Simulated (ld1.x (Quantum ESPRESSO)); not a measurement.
## barium (Ba): TM pseudisation with LDA (PZ), fully relativistic reference atom.

Input for ld1.x (Quantum ESPRESSO) 7.5:

```
&input
   title='Ba', zed=56., rel=2, dft='PZ', iswitch=3,
   config='[Xe] 5d0 6s2 6p0', rel_dist='average',
   nld=5, rlderiv=3.30, eminld=-4.0, emaxld=5.0, deld=0.02
 /
 &inputp
   pseudotype=2, tm=.true., lloc=-1, rcloc=1.85,
   nlcc=.false.,
   file_pseudopw='Ba.UPF', file_wfcaegen='ae.wfc', file_wfcncgen='nc.wfc', file_beta='beta', file_chi='chi'
 /
3
5S  1  0   2.00   0.00  2.65  2.65  0.0
5P  2  1   6.00   0.00  2.10  2.10  0.0
5D  3  2   0.00   0.00  3.05  3.05  0.0
 &test
   configts(1)='5s2 5p6 5d0 6s2 6p0'
 /
```

Command:

```bash
ld1.x < Ba.in > Ba.out
```

The program printed (shortened: banner, matrices, multipoles, cross overlaps and the repeated all-electron block are left out):

```
[... start of the log left out ...]
     Wfc 5P LC norm =  0.99986067 SC norm =  0.00013924 missing  0.00000009

     Wfc 5P LC norm =  0.99987238 SC norm =  0.00012720 missing  0.00000042

     Wfc 5D LC norm =  0.99995768 SC norm =  0.00004222 missing  0.00000010

     Wfc 5D LC norm =  0.99995965 SC norm =  0.00003666 missing  0.00000369

      Wfc   5S  rcut= 2.650  Using Troullier-Martins method

      Wfc   5P  rcut= 2.116  Using Troullier-Martins method

      Wfc   5P  rcut= 2.116  Using Troullier-Martins method

      Wfc   5D  rcut= 3.079  Using Troullier-Martins method

      Wfc   5D  rcut= 3.079  Using Troullier-Martins method

       Warning: n=2, l=0 expected 1 nodes, found 2
       Setting wfc to zero for this iteration
       (This warning will only be printed once per wavefunction)

     ------------------- End of pseudopotential generation -------------------

     Computing logarithmic derivative in   3.29834

       Warning: n=1, l=0 expected 0 nodes, found 1
       Setting wfc to zero for this iteration
       (This warning will only be printed once per wavefunction)

 %%%%%%%%%%%%%%%%%%%%%%%%%%%%%%%%%%%%%%%%%%%%%%%%%%%%%%%%%%%%%%%%%%%%%%%%%%%%%%
     Error in routine run_pseudo (1):
     Errors in PS-KS equation
 %%%%%%%%%%%%%%%%%%%%%%%%%%%%%%%%%%%%%%%%%%%%%%%%%%%%%%%%%%%%%%%%%%%%%%%%%%%%%%

     stopping ...
```

The run stopped because the pseudo-atom solver did not find the valence states with the expected number of nodes, which is the usual sign of a ghost state.

The run took about 0.64 s on one core of a shared server CPU.
